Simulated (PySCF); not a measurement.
## C₆ coefficients of unlike pairs at PBE

Calculated with PySCF 2.14 from the dipole response of each species, C₆(A,B) = (3/π) ∫ α_A(iu) α_B(iu) du, in atomic units, from isotropic polarisabilities. For ions this is the dispersion term alone; charge-induced terms of lower order in 1/R come first.

```tsv
species	configuration	basis	relativity	α (bohr³)	C₆ (like pair)
Rn	[Rn] (1S)	aug-cc-pVQZ-PP with one added diffuse shell each of s, p, d, f, g type with ECP60MDF (8s8p6d4f3g)	core potential	35.78	439.3
B⁺	[He] 2s2 (1S)	aug-cc-pVDZ (4s3p2d)	none	10.75	29.17
F²⁺	[He] 2s2 2p3 (4S)	aug-cc-pVTZ with one added diffuse shell each of s, p, d, f type (6s5p4d3f)	none	1.254	1.604
Al⁺	[Ne] 3s2 (1S)	dyall-av3z (19s12p3d2f)	none	24.24	122.3
```

Estimate C₆ for F²⁺ with B⁺.

The integral gives 5.406. The combination rule 2 C_A C_B / (C_A α_B/α_A + C_B α_A/α_B) gives 5.457 and the geometric mean 6.841.

No spin-orbit coupling is included.

The other pairs:

| pair | C₆ |
| --- | --- |
| B⁺, Rn | 111.2 |
| Al⁺, Rn | 222.8 |
| Al⁺, F²⁺ | 10.43 |
| Al⁺, B⁺ | 59.43 |
| F²⁺, Rn | 23.57 |
